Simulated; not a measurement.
Computed with an electronic-structure code on PBE0-D4/def2-TZVP structures; ΔE is electronic, products minus reactants. CBS: MP2 limit from def2 TZ/QZ plus the TZ coupled-cluster correction, frozen cores. This one scheme is used for every species. Elements past krypton have def2 core potentials. For I outer-core shells are correlated without core-valence functions, which leaves a few kJ/mol of doubt a bond. One conformer a species, not always the lowest.

Consider the cleavage of the Si–B bond: `CB(O)[SiH2]I` + CH₃SH → `CS[SiH2]I` + `CBO`.

`CB(O)[SiH2]I`:

Z-matrix (Å, degrees):
```
C
B 1 1.560
H 1 1.096 2 110.1
H 1 1.092 2 112.7 3 -121.3
H 1 1.095 2 110.9 3 116.4
O 2 1.356 1 118.7 3 116.7
Si 2 2.040 1 121.1 3 -65.0
H 6 0.961 2 114.9 1 -179.8
I 7 2.462 2 105.6 1 -76.9
H 7 1.491 2 113.9 1 166.9
H 7 1.486 2 115.2 1 40.7
```

CH₃SH:

Cartesian coordinates in Å:
```
C -0.084 0.059 -0.481
S 0.621 0.491 1.125
H 0.276 -0.909 -0.827
H 0.256 0.825 -1.177
H -1.173 0.071 -0.455
H 0.104 -0.536 1.815
```

`CS[SiH2]I`:

Cartesian coordinates in Å:
```
C -0.075 -1.108 1.069
S 1.283 -0.049 0.494
Si 0.312 0.959 -1.084
I -1.574 2.321 -0.311
H 0.324 -1.707 1.886
H -0.419 -1.770 0.275
H -0.902 -0.503 1.438
H 1.318 1.849 -1.703
H -0.266 0.008 -2.064
```

`CBO`:

Cartesian coordinates in Å:
```
C -0.614 0.734 0.311
B 0.502 -0.266 -0.116
O 0.155 -1.480 -0.614
H -1.623 0.346 0.163
H -0.512 1.673 -0.245
H -0.493 1.007 1.366
H 1.673 0.007 -0.018
H 0.912 -2.022 -0.847
```

| species | CCSD(T)/CBS(def2) energy (Eh) |
| --- | --- |
| `CB(O)[SiH2]I` | -728.24460 |
| CH₃SH | -438.22835 |
| `CS[SiH2]I` | -1025.41950 |
| `CBO` | -141.08489 |

Q: Work out ΔE.

A: ΔE = (-1025.41950) + (-141.08489) − (-728.24460) − (-438.22835) = -0.03144 Eh = -0.86 eV.

Largest T1 diagnostic among the species: 0.012.

From PBE to PBE0 (25 % exact exchange), in def2-TZVPP and without D4, ΔE moves by −0.03 eV.

Wall-clock times of runs on species here (6 to 11 atoms): PBE0-D4/def2-TZVPP single point (4 runs), 0.35 to 3.2 s each; PBE0-D4/def2-TZVP relaxation (4 runs), 2.7 to 38 s each; PBE0-D4/def2-TZVP vibrational analysis (3 runs), 7.5 s to 2.2 min each; CCSD(T)/def2-TZVPP single point (4 runs), 1.4 s to 2.2 min each. They ran on 2 to 4 threads of Intel Xeon 6975P-C or Intel Xeon Platinum 8559C (where recorded). Some hosts were shared with other jobs. The program was a development build.
